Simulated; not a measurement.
Ge(NCO)H3 (CH3GeNO). Charge 0, multiplicity 3. Geometry r2SCAN-D4/def2-SVP, that of the neutral singlet; atoms count from 1.

```xyz
7

Ge   -0.9418   -0.1487    0.5062
N     0.7497    0.1425   -0.0980
C     1.6754    0.2682   -0.8542
O     2.6123    0.4008   -1.5519
H    -1.8768    0.8380   -0.2011
H    -0.9051    0.0992    2.0140
H    -1.3138   -1.5999    0.1849
```

At PBE0-D4/def2-TZVP a singlet of charge 0 lies 6.46 eV below the triplet at the same geometry.

(1) Estimate the Mulliken populations from the PBE0/def2-TZVP orbitals of the program.

(2) Where does the spin sit?

(3) And the Mayer bond orders between heavy atoms (over 0.3)?

Results:

(1) 
```tsv
atom	charge (e)	spin (α − β)
Ge1	0.06	0.22
N2	-0.13	0.70
C3	0.16	0.42
O4	-0.15	0.50
H5	0.00	0.11
H6	0.04	0.03
H7	0.01	0.01
```
Mulliken values depend strongly on the basis.

(2) Summed by element: Ge 0.22, N 0.70, C 0.42, O 0.50, H 0.15, of 2 unpaired in all. Largest on single atoms: N2 0.70, O4 0.50, C3 0.42.

(3) Ge1–N2 0.85 (1.82 Å); N2–C3 1.65 (1.20 Å); C3–O4 1.84 (1.18 Å).
